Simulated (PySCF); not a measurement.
Input for PySCF:
```python
from pyscf import gto, scf, dft, solvent

mol = gto.Mole()
mol.atom = '''
    Si    1.36044165   -0.06392843   -0.94442904
    F     2.33267833   -1.30961787   -0.62546146
    N     0.01566365   -0.29934937    0.09677874
    Si   -1.44647848    0.63409352    0.26577467
    N    -2.16602783    0.49554001    1.82129096
    H     2.11048141    1.12958306   -0.58750320
    H     1.03953555   -0.18381615   -2.35994462
    H     0.00789051   -1.19369514    0.56352394
    H    -2.46624819    0.16529853   -0.67381265
    H    -1.05032982    2.02582251    0.08150237
    H    -2.72737742   -0.30817400    2.04765994
    H    -1.65099223    0.79589654    2.63240071
'''
mol.basis = '6-31g'
mol.verbose = 4
mol.build()

mf = dft.RKS(mol)
mf.xc = 'b3lyp'
mf = mf.PCM()
mf.with_solvent.method = 'IEF-PCM'
mf.with_solvent.eps = 46.826
mf.kernel()
```

What does this run give for the Mulliken (on the basis functions themselves) charges in atom order, total energy, number of basis functions, dipole moment, HOMO energy, nuclear repulsion energy?


```json
{
 "Mulliken (on the basis functions themselves) charges in atom order": "Si1 1.12, F2 -0.49, N3 -1.12, Si4 0.97, N5 -0.97, H6 -0.14, H7 -0.15, H8 0.37, H9 -0.14, H10 -0.14, H11 0.34, H12 0.34",
 "total_energy": "-792.5221 Eh",
 "number_of_basis_functions": "67",
 "dipole_moment": "1.75 D",
 "HOMO energy": "-6.69 eV",
 "nuclear_repulsion_energy": "300.3894 Eh"
}
```

Roughly what does it cost on one core?

around 17 core-seconds (rough).
